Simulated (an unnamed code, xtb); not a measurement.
Zero-point energy: GFN2-xTB against B3LYP (VWN5) for 6 period-3 main-group species (kcal/mol; each level at its own relaxed geometries; xtb for GFN2-xTB; the unnamed code for the rest; where no basis is named, def2-TZVP; DFT functionals carry a dispersion term only where D3 is named).

```csv
species,quantity,GFN2-xTB
"ClH5OSi2 (SMILES [SiH3]O[SiH2]Cl), singlet",harmonic zero-point energy,28.85
"C5H10Si, C[SiH]1CC=CC1 (Cs), singlet",harmonic zero-point energy,82.46
"C2H6Si (SMILES C=C[SiH3]), singlet",harmonic zero-point energy,40.41
"CH7ClSi2 (SMILES C[SiH2][SiH2]Cl), singlet",harmonic zero-point energy,44.11
"SiOCl2, singlet",harmonic zero-point energy,4.47
"CH9NSi2 (SMILES [SiH3]CN[SiH3]), singlet",harmonic zero-point energy,56.77
```

Question: Predict the sign and size of the difference between GFN2-xTB and B3LYP (VWN5) for these rows.

Answer: Over these rows GFN2-xTB lies above B3LYP (VWN5) in 0 and below it in 6. Mean signed difference -1.28 kcal/mol (median -1.42), mean absolute 1.28 kcal/mol. Range: -2.00 (CH9NSi2 (SMILES [SiH3]CN[SiH3]), singlet) to -0.01 (SiOCl2, singlet); the mean absolute value is 2.9 % of the mean B3LYP (VWN5) value.

```
species                                                       quantity  GFN2-xTB    PBE  B3LYP (VWN5)  GFN2-xTB − B3LYP (VWN5)
------------------------------------------  --------------------------  --------  -----  ------------  -----------------------
ClH5OSi2 (SMILES [SiH3]O[SiH2]Cl), singlet  harmonic zero-point energy     28.85  29.80         30.83                    -1.98
C5H10Si, C[SiH]1CC=CC1 (Cs), singlet        harmonic zero-point energy     82.46  81.10         83.35                    -0.89
C2H6Si (SMILES C=C[SiH3]), singlet          harmonic zero-point energy     40.41  40.61         41.88                    -1.47
CH7ClSi2 (SMILES C[SiH2][SiH2]Cl), singlet  harmonic zero-point energy     44.11  44.15         45.47                    -1.36
SiOCl2, singlet                             harmonic zero-point energy      4.47   4.32          4.47                    -0.01
CH9NSi2 (SMILES [SiH3]CN[SiH3]), singlet    harmonic zero-point energy     56.77  56.96         58.77                    -2.00
```

B3LYP (VWN5) is itself an approximate functional, so these are differences between two approximations. How the rows were picked: each rests on the lowest structure that B3LYP (VWN5) found for a species, here main-group singlets alone, and only if it has the bonds drawn (isomer and cluster sets apart). 65 such values of this class stand on points that pass the checks (modes over 15 cm⁻¹, clear bonding, no singlet with degenerate open orbitals and, where defined, T1 under 0.022 for singlets or 0.03 for open shells and <S²> within 0.1 of the pure value); species with a large T1 in CCSD(T) are not taken. For 35 of them GFN2-xTB reaches like points (same bonds, angles within 12°, torsions within 30°, angle sums at three-coordinate atoms within 8°) that pass too; the other 30 are left out, so the spread may be understated. These 6, one a species, are a random draw from those not tabulated elsewhere. Differences are taken before rounding.
